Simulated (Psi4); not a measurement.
The aim was a calculation of hydrogen cyanide (CHN), singlet, geometry from GFN2-xTB with HF/cc-pVTZ (Psi4).

The Psi4 input:
```
memory 2 GB

molecule {
0 3
C    -0.00000000   -0.00000000   -0.49321914
N     0.00000000    0.00000000    0.64442884
H    -0.00000000   -0.00000000   -1.55168705
}

set {
  basis cc-pvtz
  reference uhf
}

energy('scf')
print_variables()
```

It wrote (shortened):

```
   => Loading Basis Set <=

    Name: CC-PVTZ
    Role: ORBITAL
    Keyword: BASIS

         ---------------------------------------------------------
                                   SCF
               by Justin Turney, Rob Parrish, Andy Simmonett
                          and Daniel G. A. Smith
                              UHF Reference
         ---------------------------------------------------------

  ==> Geometry <==

    Molecular point group: c2v
    Full point group: C_inf_v

    Geometry (in Angstrom), charge = 0, multiplicity = 3:

       Center              X                  Y                   Z               Mass
    ------------   -----------------  -----------------  -----------------  -----------------
         C            0.000000000000     0.000000000000    -0.550289658232    12.000000000000
         N            0.000000000000     0.000000000000     0.587358321768    14.003074004430
         H            0.000000000000     0.000000000000    -1.608757568232     1.007825032230

  Running in c2v symmetry.

  Rotational constants: A = ************  B =      1.52240  C =      1.52240 [cm^-1]
  Rotational constants: A = ************  B =  45640.26646  C =  45640.26646 [MHz]
  Nuclear repulsion =   24.222711261182223

  Charge       = 0
  Multiplicity = 3
  Electrons    = 14
  Nalpha       = 8
  Nbeta        = 6

  ==> Algorithm <==

  SCF Algorithm Type is DF.
  DIIS enabled.
  MOM disabled.
  Fractional occupation disabled.
  Guess Type is SAD.
  Energy threshold   = 1.00e-06
  Density threshold  = 1.00e-06
  Integral threshold = 1.00e-12

  ==> Primary Basis <==

  Basis Set: CC-PVTZ
    Blend: CC-PVTZ
    Number of shells: 26
    Number of basis functions: 74
    Number of Cartesian functions: 85
    Spherical Harmonics?: true
    Max angular momentum: 3

   => Loading Basis Set <=

    Name: (CC-PVTZ AUX)
    Role: JKFIT
    Keyword: DF_BASIS_SCF

  ==> Integral Setup <==

  SCF_SUBTYPE=INCORE selected. In-core MEM_DF algorithm will be used.
  Using in-core AOs.

  ==> MemDFJK: Density-Fitted J/K Matrices <==

    J tasked:                   Yes
    K tasked:                   Yes
    wK tasked:                   No
    Algorithm:                 Core
    Schwarz Cutoff:           1E-12
    Mask sparsity (%):       0.0000
    Fitting Condition:        1E-10

   => Auxiliary Basis Set <=

  Basis Set: (CC-PVTZ AUX)
    Blend: CC-PVTZ-JKFIT
    Number of shells: 60
    Number of basis functions: 188
[...]
   @DF-UHF iter  12:   -92.64992612466462   -5.48178e-09   5.42618e-07 DIIS
  Energy and wave function converged.

  ==> Post-Iterations <==

   @Spin Contamination Metric:   7.473443955E-02
   @S^2 Expected:                2.000000000E+00
   @S^2 Observed:                2.074734440E+00
   @S   Expected:                1.000000000E+00
   @S   Observed:                1.000000000E+00

    Orbital Energies [Eh]
    ---------------------

    Alpha Occupied:

[...]
    Alpha Virtual:

[...]
    Beta Occupied:

[...]
    Beta Virtual:

[...]
    Final Occupation by Irrep:
             A1    A2    B1    B2
    DOCC [     4,    0,    1,    1 ]
    SOCC [     1,    0,    1,    0 ]
    NA   [     5,    0,    2,    1 ]
    NB   [     4,    0,    1,    1 ]

  @DF-UHF Final Energy:   -92.64992612466462

   => Energetics <=

    Nuclear Repulsion Energy =             24.2227112611822228
    One-Electron Energy =                -172.7521237179064144
    Two-Electron Energy =                  55.8794863320595780
    Total Energy =                        -92.6499261246646313

  UHF NO Occupations:
  HONO-2 :    1 B2 1.9704899
  HONO-1 :    2 B1 1.0000000
  HONO-0 :    5 A1 1.0000000
  LUNO+0 :    2 B2 0.0295101
  LUNO+1 :    3 B1 0.0059867
  LUNO+2 :    6 A1 0.0014738
  LUNO+3 :    7 A1 0.0008501

Computation Completed

Properties will be evaluated at   0.000000,   0.000000,   0.000000 [a0]

Properties computed using the SCF density matrix

 Multipole Moments:

 ------------------------------------------------------------------------------------
     Multipole            Electronic (a.u.)      Nuclear  (a.u.)        Total (a.u.)
 ------------------------------------------------------------------------------------

 L = 1.  Multiply by 2.5417464519 to convert [e a0] to [Debye]
 Dipole X            :          0.0000000            0.0000000            0.0000000
 Dipole Y            :          0.0000000            0.0000000            0.0000000
 Dipole Z            :          1.3303446           -1.5098671           -0.1795225
 Magnitude           :                                                    0.1795225

 ------------------------------------------------------------------------------------

  Variable Map:
  ----------------------------------------------------------------------------
[...]
  Array Variable Map:
  ----------------------------------------------------------------------------
[...]
[...]
```

Problem. Why isn't this the intended calculation, and what should change?

Solution. The multiplicity was typed as 3. The run ends without an error, but with the wrong result: -92.64993 Eh against -92.90967 Eh for the correct input (163.0 kcal/mol). Mend: 0 1.
```diff
 molecule {
-0 3
+0 1
   basis cc-pvtz
-  reference uhf
 }
```
